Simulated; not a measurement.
Relaxation of CH9NSSi (13 atoms, charge 0, multiplicity 1), to a largest force component of 0.03 eV/Å in at most 50 steps.

Theory: UHF/def2-SVP.

```xyz
13
Properties=species:S:1:pos:R:3
Si -0.187 -0.705 0.211
S 2.498 1.379 0.912
H 1.045 -1.498 0.016
H -0.229 -0.131 1.577
N -1.489 -1.825 0.010
H 1.492 1.778 0.110
C -0.291 0.698 -1.041
H 1.912 1.820 2.028
H -1.327 -2.792 -0.189
H -2.421 -1.663 0.333
H -0.544 1.659 -0.589
H 0.625 0.819 -1.624
H -1.084 0.461 -1.755
```

Task: Where does it end, and by what steps?

Result: It converged. The force dipped under the threshold on the way, but the program's further checks kept it going. After 30 steps the energy has fallen by 0.322 eV; H6 moved furthest, 1.78 Å.

```json
{"step": "0", "energy less start (eV)": "0.0000", "largest force component (eV/Å)": "0.565", "accepted": "yes"}
{"step": "2", "energy less start (eV)": "-0.1598", "largest force component (eV/Å)": "0.348", "accepted": "yes"}
{"step": "4", "energy less start (eV)": "-0.2103", "largest force component (eV/Å)": "0.188", "accepted": "yes"}
{"step": "6", "energy less start (eV)": "-0.2392", "largest force component (eV/Å)": "0.540", "accepted": "yes"}
{"step": "8", "energy less start (eV)": "-0.2973", "largest force component (eV/Å)": "0.192", "accepted": "yes"}
{"step": "10", "energy less start (eV)": "-0.2506", "largest force component (eV/Å)": "0.615", "accepted": "no"}
{"step": "12", "energy less start (eV)": "-0.3131", "largest force component (eV/Å)": "0.257", "accepted": "yes"}
{"step": "14", "energy less start (eV)": "-0.3164", "largest force component (eV/Å)": "0.083", "accepted": "yes"}
{"step": "16", "energy less start (eV)": "-0.3176", "largest force component (eV/Å)": "0.078", "accepted": "yes"}
{"step": "18", "energy less start (eV)": "-0.3183", "largest force component (eV/Å)": "0.080", "accepted": "yes"}
{"step": "20", "energy less start (eV)": "-0.3190", "largest force component (eV/Å)": "0.088", "accepted": "yes"}
{"step": "22", "energy less start (eV)": "-0.3198", "largest force component (eV/Å)": "0.069", "accepted": "yes"}
{"step": "24", "energy less start (eV)": "-0.3207", "largest force component (eV/Å)": "0.014", "accepted": "yes"}
{"step": "26", "energy less start (eV)": "-0.3207", "largest force component (eV/Å)": "0.128", "accepted": "yes"}
{"step": "28", "energy less start (eV)": "-0.3219", "largest force component (eV/Å)": "0.023", "accepted": "yes"}
{"step": "30", "energy less start (eV)": "-0.3224", "largest force component (eV/Å)": "0.029", "accepted": "yes"}
```

```xyz
13
Properties=species:S:1:pos:R:3
Si -0.352 -0.784 0.114
S 3.049 1.943 0.787
H 0.909 -1.547 -0.056
H -0.242 -0.068 1.419
N -1.648 -1.928 0.050
H 2.268 2.936 1.221
C -0.577 0.500 -1.239
H 2.640 1.086 1.726
H -1.574 -2.813 0.513
H -2.603 -1.626 0.012
H -1.504 1.063 -1.096
H 0.251 1.211 -1.229
H -0.617 0.026 -2.222
```

Time of the run: 78 s on 2 threads of Intel(R) Xeon(R) Processor @ 2.70GHz (shared host), peak memory 0.29 GiB.
